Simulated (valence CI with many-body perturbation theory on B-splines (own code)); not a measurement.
# At⁶⁹⁺: electric-dipole lines

Calculated by relativistic CI+MBPT: six valence electrons over a frozen Dirac-Fock core [Ne], a basis of 9 s, 9 p, 8 d, 6 f, 3 g, 1 h functions for each j, with the one-electron correlation potential Σ1 (screened to all orders), the two-electron term Σ2, the three-electron term Σ3, Breit, model QED; selected single and double excitations, second order for the rest, scaled by the run's own slope (own B-spline code, finite nucleus).

The last digits are not significant, and no measured levels were compared; by estimate large intervals hold to a few tenths of a per cent, small ones and those within an open d or f shell to about a per cent. Among the levels kept, up to 1100 cm⁻¹ of a level comes from second order outside the variational space, and about a tenth of that is noise between levels of different J, which matters for small intervals.

Lines 1 to 50 of 141 in falling wavelength, among levels below 9410.9 × 10³ cm⁻¹, chosen from the strongest by gf and those to the six lowest levels. Wavelengths and rates use the calculated energies. Electric multipoles are in the length gauge with retardation, E1 and E2 with the static RPA response of the core. Weak lines are less certain than strong ones. Lines between different terms over intervals too small for the method are left out, as are lines whose strength nearly cancels. The highest levels of a list are the least certain.

Levels are named by their leading jj configuration (3d3/2^4 stands for four electrons in 3d with j = 3/2), which in mixed levels can hold well under half, so a name can repeat and another be missing. Letters in brackets count levels of one name in rising energy.

```csv
λ vac (nm),Upper,Lower,A (s⁻¹),log gf,Branch %
11.79,(3s^2 3p1/2^2 3d3/2^2) J=2,(3s^2 3p1/2^2 3p3/2 3d5/2) J=3,1.74e+07,-3.74,0.0
9.805,(3s^2 3p1/2^2 3d3/2^2) J=2,(3s^2 3p1/2^2 3p3/2 3d5/2) J=2,1.08e+07,-4.11,0.0
7.181,(3s^2 3p1/2 3p3/2^2 3d5/2) J=1 [a],(3s^2 3p1/2^2 3d5/2^2) J=0,1.34e+07,-4.51,0.0
6.347,(3s^2 3p1/2 3p3/2^2 3d5/2) J=3 [a],(3s^2 3p1/2^2 3d5/2^2) J=4,2.03e+07,-4.07,0.2
6.139,(3s^2 3p1/2 3p3/2^2 3d3/2) J=1 [a],(3s^2 3p1/2^2 3d3/2 3d5/2) J=1,1.74e+07,-4.53,0.0
5.903,(3s^2 3p1/2 3p3/2^2 3d5/2) J=4 [b],(3s^2 3p1/2^2 3d5/2^2) J=4,4.05e+07,-3.72,2.7
5.822,(3s^2 3p1/2 3p3/2^3) J=2,(3s^2 3p1/2^2 3p3/2 3d5/2) J=1,1.68e+07,-4.37,0.4
5.811,(3s^2 3p1/2 3p3/2^2 3d5/2) J=5,(3s^2 3p1/2^2 3d5/2^2) J=4,1.49e+07,-4.08,1.1
5.740,(3s^2 3p1/2 3p3/2^2 3d3/2) J=4,(3s^2 3p1/2^2 3d3/2 3d5/2) J=4,3.55e+07,-3.80,5.7
5.654,(3s 3p1/2^2 3p3/2^3) J=2,(3s^2 3p1/2 3p3/2^3) J=2,1.77e+10,-1.37,0.7
5.488,(3s^2 3p1/2 3p3/2^2 3d3/2) J=3 [a],(3s^2 3p1/2^2 3d3/2 3d5/2) J=3,1.34e+07,-4.37,0.0
5.385,(3s 3p1/2^2 3p3/2^3) J=2,(3s^2 3p1/2 3p3/2^3) J=1,2.61e+10,-1.25,1.0
5.288,(3s^2 3p1/2 3p3/2^2 3d3/2) J=4,(3s^2 3p1/2^2 3d3/2 3d5/2) J=3,1.03e+07,-4.41,1.7
5.223,(3s^2 3p1/2 3p3/2^3) J=1,(3s^2 3p1/2^2 3p3/2 3d5/2) J=2,2.96e+07,-4.44,0.8
5.179,(3s^2 3p1/2 3p3/2^2 3d5/2) J=1 [b],(3s^2 3p1/2^2 3d5/2^2) J=2,5.77e+07,-4.16,0.0
5.146,(3s 3p1/2^2 3p3/2^3) J=1,(3s^2 3p1/2 3p3/2^3) J=2,3.48e+10,-1.38,1.5
4.993,(3s^2 3p1/2 3p3/2^3) J=2,(3s^2 3p1/2^2 3p3/2 3d5/2) J=2,7.46e+07,-3.86,2.0
4.970,(3s^2 3p1/2 3p3/2^2 3d3/2) J=3 [b],(3s^2 3p1/2^2 3d3/2 3d5/2) J=4,1.66e+07,-4.37,0.0
4.922,(3s 3p1/2^2 3p3/2^3) J=1,(3s^2 3p1/2 3p3/2^3) J=1,1.35e+10,-1.83,0.6
4.802,(3s^2 3p1/2 3p3/2^2 3d3/2) J=2 [a],(3s^2 3p1/2 3p3/2^3) J=2,4.65e+09,-2.09,37.2
4.710,(3s^2 3p1/2 3p3/2^2 3d3/2) J=1 [a],(3s^2 3p1/2 3p3/2^3) J=2,4.53e+10,-1.35,3.1
4.679,(3s^2 3p1/2 3p3/2^2 3d3/2) J=2 [c],(3s^2 3p1/2^2 3d3/2 3d5/2) J=2,2.89e+07,-4.32,0.0
4.634,(3s^2 3p1/2 3p3/2^2 3d3/2) J=3 [a],(3s^2 3p1/2 3p3/2^3) J=2,4.88e+09,-1.96,3.2
4.631,(3s^2 3p1/2^2 3d3/2 3d5/2) J=2,(3s^2 3p1/2^2 3p3/2 3d5/2) J=1,9.96e+09,-1.80,1.6
4.624,(3s^2 3p1/2^2 3p3/2 3d3/2) J=1,(3s^2 3p1/2^2 3p3/2^2) J=0,8.55e+09,-2.08,27.9
4.615,(3s^2 3p1/2^2 3d3/2 3d5/2) J=3,(3s^2 3p1/2^2 3p3/2 3d5/2) J=3,5.97e+09,-1.87,1.1
4.607,(3s^2 3p1/2 3p3/2^2 3d3/2) J=2 [a],(3s^2 3p1/2 3p3/2^3) J=1,2.20e+09,-2.46,17.6
4.574,(3s^2 3p1/2 3p3/2^2 3d3/2) J=0,(3s^2 3p1/2 3p3/2^3) J=1,2.31e+10,-2.14,89.2
4.541,(3s^2 3p1/2 3p3/2^2 3d3/2) J=1 [b],(3s^2 3p1/2^2 3d3/2 3d5/2) J=2,2.73e+07,-4.60,0.0
4.523,(3s^2 3p1/2 3p3/2^2 3d3/2) J=1 [a],(3s^2 3p1/2 3p3/2^3) J=1,5.69e+07,-4.28,0.0
4.522,(3s^2 3p1/2^2 3d3/2 3d5/2) J=1,(3s^2 3p1/2^2 3p3/2 3d5/2) J=1,4.28e+09,-2.40,0.7
4.458,(3s^2 3p1/2 3p3/2^2 3d3/2) J=2 [c],(3s^2 3p1/2^2 3d3/2 3d5/2) J=3,2.47e+07,-4.43,0.0
4.409,(3s^2 3p1/2^2 3p3/2 3d3/2) J=2,(3s^2 3p1/2^2 3p3/2^2) J=2,1.36e+10,-1.70,100.0
4.400,(3s^2 3p1/2^2 3d3/2 3d5/2) J=2,(3s^2 3p1/2^2 3p3/2 3d5/2) J=3,9.14e+09,-1.88,1.5
4.388,(3s^2 3p1/2^2 3d3/2^2) J=2,(3s^2 3p1/2^2 3p3/2 3d3/2) J=3,1.19e+10,-1.76,28.2
4.386,(3s^2 3p1/2^2 3d3/2^2) J=2,(3s^2 3p1/2^2 3p3/2 3d3/2) J=1,1.45e+10,-1.68,34.3
4.319,(3s^2 3p1/2^2 3d3/2 3d5/2) J=4,(3s^2 3p1/2^2 3p3/2 3d5/2) J=3,6.70e+09,-1.77,1.0
4.276,(3s^2 3p1/2^2 3d3/2 3d5/2) J=3,(3s^2 3p1/2^2 3p3/2 3d5/2) J=2,1.12e+10,-1.67,2.0
4.248,(3s^2 3p1/2^2 3p3/2 3d3/2) J=1,(3s^2 3p1/2^2 3p3/2^2) J=2,2.21e+10,-1.75,72.1
4.245,(3s^2 3p1/2^2 3p3/2 3d3/2) J=3,(3s^2 3p1/2^2 3p3/2^2) J=2,4.04e+09,-2.12,100.0
4.230,(3s^2 3p1/2 3p3/2^2 3d3/2) J=2 [b],(3s^2 3p1/2 3p3/2^3) J=2,5.99e+09,-2.10,0.9
4.226,(3s^2 3p1/2^2 3d3/2^2) J=2,(3s^2 3p1/2^2 3p3/2 3d3/2) J=2,1.58e+10,-1.67,37.4
4.138,(3s^2 3p1/2^2 3d3/2 3d5/2) J=3,(3s^2 3p1/2^2 3p3/2 3d5/2) J=4,7.73e+09,-1.86,1.4
4.091,(3s^2 3p1/2^2 3d3/2 3d5/2) J=2,(3s^2 3p1/2^2 3p3/2 3d5/2) J=2,7.55e+08,-3.02,0.1
4.078,(3s^2 3p1/2 3p3/2^2 3d3/2) J=2 [b],(3s^2 3p1/2 3p3/2^3) J=1,4.99e+08,-3.21,0.1
4.006,(3s^2 3p1/2 3p3/2^2 3d3/2) J=3 [b],(3s^2 3p1/2 3p3/2^3) J=2,1.72e+09,-2.54,0.0
4.005,(3s^2 3p1/2^2 3d3/2 3d5/2) J=1,(3s^2 3p1/2^2 3p3/2 3d5/2) J=2,1.82e+10,-1.88,2.8
3.963,(3s^2 3p1/2^2 3d3/2^2) J=0,(3s^2 3p1/2^2 3p3/2 3d3/2) J=1,5.93e+10,-1.86,100.0
3.898,(3s^2 3p1/2^2 3d3/2 3d5/2) J=4,(3s^2 3p1/2^2 3p3/2 3d5/2) J=4,2.75e+10,-1.25,4.2
3.878,(3s^2 3p1/2 3p3/2^2 3d3/2) J=2 [c],(3s^2 3p1/2 3p3/2^3) J=2,2.76e+09,-2.51,0.0
```

Task: How does gf follow from A for the line at 4.230 nm?

Result: gf = 1.4992 × (2J+1)_upper × A / σ², with σ = 2364168 cm⁻¹ and 2J+1 = 5: gf = 0.00803.

Time and hardware: the calculation behind this took 9.4 min of wall time on one thread of Intel Xeon at 2.3 GHz. The host was shared with other jobs, which can slow a run.
